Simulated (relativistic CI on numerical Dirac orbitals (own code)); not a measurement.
## Slater and spin-orbit integrals, Po⁵⁹⁺

Computed by Dirac-Coulomb-Breit CI, KLI orbitals optimised for each configuration, model QED (radiative potential, 1s self-energy scaled to tabulated hydrogen-like ionisation energies), unscaled Slater integrals (own radial code, finite nucleus).

Slater integrals F^k, G^k are unscaled and averaged over j, outside the closed core [Ne]; ζ comes from projecting the Hamiltonian with its Breit term on Σ l·s of the shell.

- 3s²3p⁶3d⁷: F^2(3d,3d) = 694850, F^4(3d,3d) = 448690, ζ(3d) = 409020 cm⁻¹; <r>(3d) = 0.1469, <r^2>(3d) = 0.02501 (bohr units).
- 3s²3p⁵3d⁸: ζ(3p) = 3.2033e+06, F^2(3d,3d) = 694020, F^4(3d,3d) = 448130, F^2(3p,3d) = 603490, G^1(3p,3d) = 643530, G^3(3p,3d) = 428660, ζ(3d) = 406330 cm⁻¹; <r>(3p) = 0.1628, <r^2>(3p) = 0.0308, <r>(3d) = 0.147, <r^2>(3d) = 0.02507 (bohr units).
- 3s²3p⁴3d⁹: F^2(3p,3p) = 596550, ζ(3p) = 3.2022e+06, F^2(3p,3d) = 603100, G^1(3p,3d) = 643560, G^3(3p,3d) = 428550, ζ(3d) = 403660 cm⁻¹; <r>(3p) = 0.1629, <r^2>(3p) = 0.03084, <r>(3d) = 0.1472, <r^2>(3d) = 0.02512 (bohr units).

Problem. Give the Racah parameters of the d shell in 3s²3p⁶3d⁷.

Solution. B = F²/49 − 5F⁴/441 = 9093 cm⁻¹ and C = 35F⁴/441 = 35610 cm⁻¹.

Averages of the first 10 configurations, taken without configuration mixing, which lowers the lowest level and can move excited configurations by several eV; other configurations of the list can lie among them:

```
Configuration  Parity  States  Average energy above the lowest level (eV)
    3s²3p⁶3d⁷    even     120                                       166.6
    3s²3p⁵3d⁸     odd     270                                       866.2
    3s²3p⁴3d⁹    even     150                                      1575.4
     3s3p⁶3d⁸    even      90                                      1552.9
       3p⁶3d⁹    even      10                                      2952.2
     3s3p⁵3d⁹     odd     120                                      2250.5
  3s²3p⁶3d⁶4s    even     420                                      2572.1
  3s²3p⁶3d⁶4p     odd    1260                                      2833.4
  3s²3p⁴3d⁸4s    even    1350                                      3958.5
  3s²3p⁶3d⁶4d    even    2100                                      3101.6
```

Time and hardware: the run behind this took 2.7 s (wall time) on one thread (processor not recorded).
